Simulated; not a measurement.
One change: `[SiH3][SiH2][CH2][GaH2]` becomes `[SiH3][SiH2]CS`.

PBE0-D4/def2-TZVP geometries, multiplicity 1. Each molecule was computed in one conformer, which needn't be the lowest.

Scalar relativity is left out up to krypton.

```
                               property  `[SiH3][SiH2][CH2][GaH2]`
     LUMO energy (PBE0/def2-TZVPP) / eV                      -1.60
    HOMO–LUMO gap (PBE/def2-TZVPP) / eV                       4.07
HOMO–LUMO gap (ωB97M-V/def2-TZVPP) / eV                       9.62
   HOMO–LUMO gap (PBE0/def2-TZVPP) / eV                       5.94
  LUMO energy (ωB97M-V/def2-TZVPP) / eV                       0.06
    HOMO energy (B3LYP/def2-TZVPP) / eV                      -7.35
```

Question: What does the change do to each property? (An estimate is asked.)

Answer: Computed: 
| property | `[SiH3][SiH2]CS` | shift |
| --- | --- | --- |
| LUMO energy (PBE0/def2-TZVPP) / eV | -0.39 | 1.21 |
| HOMO–LUMO gap (PBE/def2-TZVPP) / eV | 4.36 | 0.29 |
| HOMO–LUMO gap (ωB97M-V/def2-TZVPP) / eV | 10.35 | 0.73 |
| HOMO–LUMO gap (PBE0/def2-TZVPP) / eV | 6.41 | 0.47 |
| LUMO energy (ωB97M-V/def2-TZVPP) / eV | 1.37 | 1.31 |
| HOMO energy (B3LYP/def2-TZVPP) / eV | -6.57 | 0.78 |

With PBE0 the HOMO rises by 0.74 eV and the LUMO rises by 1.21 eV, so the gap widens by about 0.47 eV. PBE moves the HOMO by 0.86 eV and ωB97M-V by 0.58 eV.

B3LYP here is the variant with VWN-RPA as its local correlation; programs differ in this.

Positive LUMOs are unbound, so they and the gaps depend on the basis.

Wall times of runs on species here (12 to 13 atoms): PBE0-D4/def2-TZVPP single point (2 runs), 2 to 4.9 s each; wB97M-V/def2-TZVPP single point (2 runs), 6.5 to 19 s each; PBE0-D4/def2-TZVP relaxation (2 runs), 14 to 44 s each. They ran on 4 threads of Arm Neoverse V1 or Intel Xeon Platinum 8581C. The hosts were shared with other jobs. The program was a development build.
